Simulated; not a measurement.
Results of a calculation; reference values are marked as such.
Bi I, 83 electrons, occupied as [Hg] 6p3. Code: a radial shooting solver on a logarithmic mesh with Libxc functionals. Model: Dirac Kohn-Sham, PBE, spin-unpolarised, spherical densities, finite nucleus; open shells fill j = l - 1/2 first; Fermi nuclear charge, rms radius 5.5211 fm.

Normalised radial functions P(r) = r R(r) (large component), r in bohr:

| r | 5p1/2 |
|---|---|
| 0.0007058 | 0.0092 |
| 0.0009642 | 0.0125 |
| 0.001317 | 0.0171 |
| 0.0018 | 0.0237 |
| 0.002458 | 0.0333 |
| 0.003359 | 0.0473 |
| 0.004588 | 0.0677 |
| 0.006268 | 0.0971 |
| 0.008564 | 0.1382 |
| 0.0117 | 0.1925 |
| 0.01598 | 0.2567 |
| 0.02184 | 0.3172 |
| 0.02983 | 0.3428 |
| 0.04043 | 0.2873 |
| 0.05523 | 0.1023 |
| 0.07546 | -0.1961 |
| 0.1031 | -0.4525 |
| 0.1408 | -0.3964 |
| 0.1924 | 0.0908 |
| 0.2628 | 0.6315 |
| 0.3591 | 0.5464 |
| 0.4906 | -0.2879 |
| 0.6702 | -1.1113 |
| 0.9156 | -1.2016 |
| 1.251 | -0.7117 |
| 1.695 | -0.2542 |
| 2.316 | -0.0495 |
| 3.164 | -0.0047 |
| 4.322 | -0.0002 |
| 5.905 | 0.0000 |
| 8.067 | 0.0000 |
| 11.02 | 0.0000 |

5p1/2: eigenvalue -113.01 eV, 3 radial nodes at r = 0.0620, 0.184, 0.448 bohr, <r> = 0.886 bohr, 90 % of the charge inside 1.27 bohr.

The run behind this took 0.22 s of wall time on one thread (processor not recorded).
